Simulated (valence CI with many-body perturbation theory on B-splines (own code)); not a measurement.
## Questions on Ts⁴⁶⁺

Level of theory: relativistic CI+MBPT: three valence electrons over a frozen Dirac-Fock core [Xe] 4f14, radial functions for each j: 7 s, 7 p, 8 d, 6 f, 4 g, 1 h, with the one-electron correlation potential Σ1 (screened to all orders), the two-electron term Σ2, the three-electron term Σ3, Breit, model QED; selected single and double excitations, second order for the rest, scaled by the run's own slope (own B-spline code, finite nucleus).

No measured spectrum was set against this ion. As an estimate, large intervals hold to a few tenths of a per cent, small ones and those within an open d or f shell to about a per cent. The list stops below the first excitations out of the core. Only levels of the ground parity were solved; by the run's estimate the other parity begins above the list, which can be wrong where configurations are misplaced. The start configuration was taken from a lighter ion of the sequence.

Levels are named by their leading jj configuration (3d3/2^4 stands for four electrons in 3d with j = 3/2), which in mixed levels can hold well under half, so a name can repeat and another be missing.

Rates and lifetimes use the calculated energies. Strong lines usually hold to 10 to 20 %, long lifetimes can be off by a factor of two.

What is the ground level?

(5d3/2^3) J=3/2, composition 43 % 5d³ ²D + 39 % 5d³ ⁴F + 13 % 5d³ ²P, g = 0.763.

How well does LS coupling describe the low levels?

Among the lowest 16 levels the leading LS term, summed over configurations, holds 59 % on average. For single configurations the figures are 58 % in LS and 100 % in jj coupling. Terms mix most in the J = 3/2 level at 419230 cm⁻¹, where the leading one holds 38 %.

What is the ionisation energy?

1863.5 eV.

Run time: the run behind this took 89 s of wall time on one thread of Arm Neoverse N1. The host was shared with other jobs.
